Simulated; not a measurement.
Reactions of C₂H₈GeO, SMILES `OC[CH2][GeH3]`.

Calculated with an electronic-structure code (gas phase, PBE0-D4/def2-TZVP geometries, no zero-point term in ΔE). CBS: MP2 limit from def2 TZ/QZ plus the TZ coupled-cluster correction, frozen cores. This one scheme is used for every species. DFT in def2-TZVPP. B3LYP here is the variant with VWN-RPA as its local correlation; programs differ in this. For Ga, Ge outer-core shells are correlated without core-valence functions, which leaves a few kJ/mol of doubt a bond. Scalar relativity is left out up to krypton. Each species was taken in one conformer, which may not be the lowest.

```tsv
reaction	CCSD/CBS(def2) (eV)	B3LYP-D4 (eV)	HF/CBS(def2) (eV)	CCSD(T)/CBS(def2) (eV)
`OC[CH2][GeH3]` + `NC1=CC1` → `[GeH3][C]1=CC1` + `NCCO`	0.08	0.18	0.03	0.08
`OC[CH2][GeH3]` + `BSCO` → `BS[CH2][GeH3]` + `OCCO`	-0.07	-0.06	-0.06	-0.06
`OC[CH2][GeH3]` + `OPO` → `O[P](O)[GeH3]` + `CCO`	-0.17	-0.31	-0.14	-0.19
`OC[CH2][GeH3]` + `C=NC(F)O[SiH3]` → `C=N[CH](F)[GeH3]` + `OCCO[SiH3]`	0.65	0.56	0.66	0.64
`OC[CH2][GeH3]` + `O[SiH2]N[SiH](O)O` → `O[SiH](O)[NH][GeH3]` + `OCC[SiH2]O`	0.50	0.47	0.44	0.50
`OC[CH2][GeH3]` + `C=[CH][GaH2]` → `C=[CH][GaH][GeH3]` + `CCO`	-0.61	-0.68	-0.58	-0.61
```

Largest T1 diagnostic: 0.014, for `BSCO`.

Wall times of runs on species here: PBE0-D4/def2-TZVP vibrational analysis (9 runs), 31 s to 4.9 min each. They ran on 2 to 4 threads of various AMD EPYC, Arm Neoverse and Intel Xeon processors (where recorded), plus one NVIDIA H100 GPU for one of the runs. Some shared hosts and GPUs; development build.
